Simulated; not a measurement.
Reading a saddle point

A first-order saddle point of C2H7AlCl2O, singlet, PBE0-D4/def2-TZVP, with one imaginary mode of 1306i cm⁻¹:

Al1  (-1.153, -0.045, 0.433)
C2  (0.339, -1.307, 1.185)
Cl3  (-2.188, -0.896, -1.191)
Cl4  (-2.289, 0.792, 1.980)
H5  (0.628, -0.142, 0.374)
O6  (0.275, 0.908, -0.139)
C7  (0.669, 1.323, -1.437)
H8  (-0.380, -2.137, 1.138)
H9  (1.242, -1.736, 0.738)
H10  (0.541, -1.089, 2.233)
H11  (0.513, 0.530, -2.173)
H12  (1.724, 1.604, -1.415)
H13  (0.078, 2.194, -1.725)
(Å)

Basis: def2-TZVPP and def2-QZVPP; cores frozen in the correlated methods. Extrapolation: Hartree–Fock as exp(−7.88 √X), correlation as X^−2.97.

Task: Which contacts change along the imaginary mode, and what lies on either side? (Judge from chemistry; the calculation decides.)

Result: Computed: The step is CH₃AlCl₂ ([CH3][Al]([Cl])[Cl]) + CH₄O ([CH3][OH]) → CH₃AlCl₂O ([CH3][O][Al]([Cl])[Cl]) + CH₄, with the molecules in contact on both sides. Shortening one way: Al1–O6, C2–H5; lengthening the same way: Al1–C2, H5–O6.
```json
{"pair": "Al1–O6", "one side (Å)": "1.95", "saddle (Å)": "1.81", "other side (Å)": "1.67"}
{"pair": "C2–H5", "one side (Å)": "3.09", "saddle (Å)": "1.45", "other side (Å)": "1.09"}
{"pair": "Al1–C2", "one side (Å)": "1.94", "saddle (Å)": "2.09", "other side (Å)": "2.89"}
{"pair": "H5–O6", "one side (Å)": "0.96", "saddle (Å)": "1.22", "other side (Å)": "2.55"}
```

Task: Which side is lower, and how far does the saddle lie above each? (To be estimated.)

Result: By the calculation: The side with Al1–O6, C2–H5 short is lower by 0.212 eV; the saddle lies 1.322 eV above it and 1.110 eV above the other (CCSD(T) at an estimated basis limit (MP2 extrapolated from triple and quadruple zeta, plus CCSD(T) − MP2 in triple zeta); electronic energies).

The T1 diagnostic stays at or below 0.010.

The step is the kind of ligand exchange by which a precursor binds to a hydroxyl group, or is hydrolysed, in atomic layer deposition of oxides.

Labels in which every atom is bracketed show which atoms are joined, not bond orders.

For scale, one of the runs: CCSD(T)/def2-TZVPP, 317 basis functions, launched by `dft run in.yaml --threads 4 --pin off --events-out ev --progress --plain --max-ram 46080MiB --backend cuda --devices 0, --max-vram 37GiB`. Hardware: 4 CPU threads of an AMD EPYC 7R13 and a share of one NVIDIA H100, shared host. Wall time 7 s; peak host memory 0.86 GiB.
